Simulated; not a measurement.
`OC1(S)C[SiH2]1` + H₂ → `OC1C[SiH2]1` + H₂S at 298.15 K and 1 bar (hydrogenolysis of a C–S bond).

Calculated with an electronic-structure code (gas phase, PBE0-D4/def2-TZVP geometries, no zero-point term in ΔE). CBS: MP2 limit from def2 TZ/QZ plus the TZ coupled-cluster correction, frozen cores. This one scheme is used for every species. Each species was taken in one conformer, which may not be the lowest.

```json
{"species": "`OC1(S)C[SiH2]1`", "CCSD(T)/CBS energy (Eh)": "-841.68532", "H − E (kJ/mol)": "213.9", "S (J/(mol·K))": "333.5"}
{"species": "H₂", "CCSD(T)/CBS energy (Eh)": "-1.17544", "H − E (kJ/mol)": "35.1", "S (J/(mol·K))": "130.4"}
{"species": "`OC1C[SiH2]1`", "CCSD(T)/CBS energy (Eh)": "-443.90503", "H − E (kJ/mol)": "211.1", "S (J/(mol·K))": "298.7"}
{"species": "H₂S", "CCSD(T)/CBS energy (Eh)": "-398.97279", "H − E (kJ/mol)": "49.9", "S (J/(mol·K))": "205.7"}
```

H − E and S are ideal-gas, rigid-rotor, harmonic terms from PBE0-D4/def2-TZVP, for one conformer and one mirror image of each species. For small species the MP2-based limit differs from directly extrapolated CCSD(T) by up to some mEh (0.8 for H₂); such offsets cancel only in part. 1 Eh = 2625.50 kJ/mol, R = 8.31446 J/(mol·K).

By hand: ΔE, ΔH, ΔS and ΔG.

ΔE = (-443.90503) + (-398.97279) − (-841.68532) − (-1.17544) = -0.01706 Eh = -44.8 kJ/mol. Δ(H − E) = 211.1 + 49.9 − 213.9 − 35.1 = 12.0, so ΔH = -32.8 kJ/mol. ΔS = 298.7 + 205.7 − 333.5 − 130.4 = 40.5 J/(mol·K). ΔG = -32.8 − 298.15 × (40.5)/1000 = -44.9 kJ/mol.

By hand: the equilibrium constant, and the temperature at which ΔG would vanish if ΔH and ΔS stayed fixed.

log₁₀ K = −ΔG/(RT ln 10) = 7.9. ΔH and −TΔS have one sign here, so there is no such temperature.

TΔS isn't small against ΔH here. A doubt of 5 kJ/mol in ΔE shifts log₁₀ K by 0.9 here. Other conformers and mirror images would add mixing entropy, several J/(mol·K) or more a flexible species. These are equilibria of isolated gas molecules and say nothing of rates. Largest T1 diagnostic: 0.012 (customary marks: 0.02 for closed shells, 0.045 for open ones).

Wall-clock times of runs on species here (2 to 11 atoms): PBE0-D4/def2-TZVP relaxation (4 runs), 0.15 to 43 s each; PBE0-D4/def2-TZVP vibrational analysis (4 runs), 0.15 s to 3.1 min each. They ran on 2 to 4 threads of Arm Neoverse V2 or Intel Xeon 6975P-C (where recorded). Some hosts were shared, so the times are rough. The program was a development build.
